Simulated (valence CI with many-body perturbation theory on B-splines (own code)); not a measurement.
# Energy levels of Mc¹⁰²⁺

Computed by relativistic CI+MBPT: three valence electrons over a frozen Dirac-Fock core [Ne], radial functions for each j: 11 s, 11 p, 10 d, 8 f, 5 g, 2 h, with the one-electron correlation potential Σ1 (screened to all orders), the two-electron term Σ2, the three-electron term Σ3, Breit, model QED; selected single and double excitations, second order for the rest, scaled by the run's own slope (own B-spline code, finite nucleus).

No measured spectrum was set against this ion. As an estimate, large intervals hold to a few tenths of a per cent, small ones and those within an open d or f shell to about a per cent. The start configuration was taken from a lighter ion of the sequence.

Levels 91 to 135 of 167, with energies above the lowest level, (3s^2 3p1/2) J=1/2. "Leading %" is the weight of the configuration and term that name the level; weights of strongly mixed levels are sums over their largest components and can fall short, so below about 35 % the name and the second component can differ from the true leading terms, or belong to a minority configuration. In the jj column 3d3/2^4 stands for four electrons in 3d with j = 3/2. Lifetimes count E1, E2, E3, M1 and M2 decay at the calculated energies, and are blank where another channel may lead or the interval is too uncertain; long ones can be off by a factor of two.

| No. | Configuration | Term | J | E (eV) | Leading % | g | Second component | Lifetime | Leading jj |
| --- | --- | --- | --- | --- | --- | --- | --- | --- | --- |
| 91 | 3s 3p 4s | 4P° | 1/2 | 10112 | 84 | 2.327 | 15 % 3s 3p 4s 2P° | 1.63 fs | 3s 3p1/2 4s (99 %) |
| 92 | 3s 3p 4s | 4P° | 3/2 | 10138 | 57 | 1.513 | 43 % 3s 3p 4s 2P° | 1.52 fs | 3s 3p1/2 4s (100 %) |
| 93 | 3s 3p 4s | 2P° | 1/2 | 10164 | 95 | 0.689 | 4 % 3s 3p 4s 4P° | 1.70 fs | 3s 3p1/2 4s (100 %) |
| 94 | 3s 3p 4p | 4D | 1/2 | 10242 | 71 | 0.267 | 20 % 3s 3p 4p 2P | 2.45 fs | 3s 3p1/2 4p1/2 (100 %) |
| 95 | 3s 3p 4p | 4D | 3/2 | 10269 | 38 | 1.067 | 36 % 3s 3p 4p 2D | 1.54 fs | 3s 3p1/2 4p1/2 (100 %) |
| 96 | 3s 3p 4p | 4P | 1/2 | 10305 | 43 | 1.872 | 32 % 3s 3p 4p 2S | 2.20 fs | 3s 3p1/2 4p1/2 (100 %) |
| 97 | 3p2 4s | 4P | 1/2 | 10496 | 44 | 1.972 | 33 % 3p2 4s 2S | 1.78 fs | 3p1/2^2 4s (99 %) |
| 98 | 3p2 4p | 2P° | 1/2 | 10619 | 48 | 0.636 | 37 % 3p2 4p 4D° | 1.13 fs | 3p1/2^2 4p1/2 (99 %) |
| 99 | 3p3 | 2P° | 3/2 | 11300 | 50 | 1.294 | 28 % 3p3 2D° | 1.65 fs | 3p3/2^3 (100 %) |
| 100 | 3s2 4p | 2P° | 3/2 | 11401 | 99 | 1.314 |  | 7.49 fs | 3s^2 4p3/2 (99 %) |
| 101 | 3s2 4d | 2D | 3/2 | 11548 | 99 | 0.780 |  | 1.79 fs | 3s^2 4d3/2 (99 %) |
| 102 | 3p2 3d | 2D | 3/2 | 11640 | 30 | 1.146 | 27 % 3p2 3d 4P | 1.77 fs | 3p3/2^2 3d3/2 (100 %) |
| 103 | 3p2 3d | 2F | 7/2 | 11653 | 40 | 1.069 | 30 % 3p2 3d 2G | 1.84 fs | 3p3/2^2 3d3/2 (100 %) |
| 104 | 3p2 3d | 2F | 5/2 | 11653 | 29 | 1.110 | 28 % 3p2 3d 4D | 1.80 fs | 3p3/2^2 3d3/2 (100 %) |
| 105 | 3p2 3d | 4P | 1/2 | 11655 | 53 | 1.790 | 21 % 3p2 3d 2P | 1.77 fs | 3p3/2^2 3d3/2 (100 %) |
| 106 | 3s 3p 4p | 4P | 3/2 | 11674 | 34 | 1.415 | 25 % 3s 3p 4p 4D | 6.56 fs | 3s 3p1/2 4p3/2 (100 %) |
| 107 | 3p2 3d | 2D | 3/2 | 11692 | 71 | 0.804 | 14 % 3p2 3d 4D | 1.82 fs | 3p3/2^2 3d3/2 (100 %) |
| 108 | 3s 3p 4p | 2D | 5/2 | 11699 | 43 | 1.299 | 39 % 3s 3p 4p 4D | 6.82 fs | 3s 3p1/2 4p3/2 (98 %) |
| 109 | 3s 3p 4p | 2D | 3/2 | 11707 | 44 | 1.202 | 26 % 3s 3p 4p 2P | 5.55 fs | 3s 3p1/2 4p3/2 (100 %) |
| 110 | 3s 3p 4p | 2P | 1/2 | 11710 | 45 | 1.332 | 22 % 3s 3p 4p 2S | 4.99 fs | 3s 3p1/2 4p3/2 (100 %) |
| 111 | 3s2 4d | 2D | 5/2 | 11816 | 97 | 1.184 |  | 1.30 fs | 3s^2 4d5/2 (97 %) |
| 112 | 3s 3p 4d | 4F° | 3/2 | 11820 | 54 | 0.712 | 16 % 3s 3p 4d 2D° | 2.96 fs | 3s 3p1/2 4d3/2 (100 %) |
| 113 | 3s 3p 4d | 2F° | 5/2 | 11846 | 41 | 0.975 | 33 % 3s 3p 4d 4F° | 3.69 fs | 3s 3p1/2 4d3/2 (96 %) |
| 114 | 3s 3p 4d | 2D° | 3/2 | 11852 | 29 | 0.983 | 21 % 3s 3p 4d 4F° | 1.81 fs | 3s 3p1/2 4d3/2 (100 %) |
| 115 | 3s 3p 4d | 4D° | 1/2 | 11854 | 51 | 0.441 | 43 % 3s 3p 4d 2P° | 1.50 fs | 3s 3p1/2 4d3/2 (100 %) |
| 116 | 3s2 4f | 2F° | 5/2 | 11901 | 96 | 0.844 |  | 585 as | 3s^2 4f5/2 (96 %) |
| 117 | 3p 3d2 | 4F° | 3/2 | 12008 | 29 | 0.881 | 28 % 3p 3d2 4D° | 1.92 fs | 3p3/2 3d3/2^2 (100 %) |
| 118 | 3s2 4f | 2F° | 7/2 | 12013 | 98 | 1.126 |  | 614 as | 3s^2 4f7/2 (98 %) |
| 119 | 3p 3d2 | 2G° | 7/2 | 12018 | 36 | 0.996 | 28 % 3p 3d2 2F° | 2.00 fs | 3p3/2 3d3/2^2 (100 %) |
| 120 | 3p 3d2 | 4F° | 5/2 | 12019 | 31 | 0.956 | 20 % 3p 3d2 2D° | 1.96 fs | 3p3/2 3d3/2^2 (100 %) |
| 121 | 3p 3d2 | 4D° | 1/2 | 12022 | 69 | 0.220 | 27 % 3p 3d2 2P° | 1.92 fs | 3p3/2 3d3/2^2 (100 %) |
| 122 | 3p2 4p | 2P° | 3/2 | 12044 | 33 | 1.295 | 17 % 3p2 4p 4D° | 4.24 fs | 3p1/2^2 4p3/2 (90 %) |
| 123 | 3p 3d2 | 2P° | 3/2 | 12070 | 41 | 1.291 | 18 % 3p 3d2 4P° | 1.94 fs | 3p3/2 3d3/2^2 (100 %) |
| 124 | 3s 3p 4d | 4D° | 5/2 | 12086 | 27 | 1.206 | 23 % 3s 3p 4d 2F° | 1.27 fs | 3s 3p1/2 4d5/2 (100 %) |
| 125 | 3s 3p 4d | 2F° | 7/2 | 12115 | 43 | 1.210 | 34 % 3s 3p 4d 4F° | 1.27 fs | 3s 3p1/2 4d5/2 (99 %) |
| 126 | 3s 3p 4d | 2F° | 5/2 | 12117 | 32 | 1.167 | 30 % 3s 3p 4d 2D° | 1.27 fs | 3s 3p1/2 4d5/2 (100 %) |
| 127 | 3s 3p 4d | 2P° | 3/2 | 12125 | 36 | 1.157 | 26 % 3s 3p 4d 2D° | 1.37 fs | 3s 3p1/2 4d5/2 (91 %) |
| 128 | 3s 3p 4f | 4G | 5/2 | 12166 | 60 | 0.734 | 14 % 3s 3p 4f 4F | 570 as | 3s 3p1/2 4f5/2 (100 %) |
| 129 | 3p2 4d | 2D | 3/2 | 12184 | 20 | 0.733 | 20 % 3p2 4d 4F | 1.25 fs | 3p1/2^2 4d3/2 (62 %) |
| 130 | 3s 3p 4f | 2G | 7/2 | 12194 | 39 | 0.969 | 34 % 3s 3p 4f 4G | 571 as | 3s 3p1/2 4f5/2 (100 %) |
| 131 | 3s 3p 4f | 2F | 5/2 | 12202 | 29 | 0.998 | 26 % 3s 3p 4f 2D | 568 as | 3s 3p1/2 4f5/2 (100 %) |
| 132 | 3s 3p 4f | 4F | 3/2 | 12216 | 28 | 0.705 | 20 % 3s 3p 4f 2D | 854 as | 3s 3p1/2 4f5/2 (62 %) |
| 133 | 3p2 3d | 2F | 7/2 | 12237 | 50 | 1.219 | 40 % 3p2 3d 4D | 2.51 fs | 3p3/2^2 3d5/2 (100 %) |
| 134 | 3p2 3d | 4F | 9/2 | 12237 | 66 | 1.223 | 34 % 3p2 3d 2G | 2.54 fs | 3p3/2^2 3d5/2 (100 %) |
| 135 | 3p2 3d | 2P | 1/2 | 12260 | 65 | 1.032 | 22 % 3p2 3d 2S | 2.45 fs | 3p3/2^2 3d5/2 (100 %) |

The run behind this took 44 s (wall time) on one thread of AMD EPYC 9R45 (Zen 5). The host was shared with other jobs, which can slow a run.
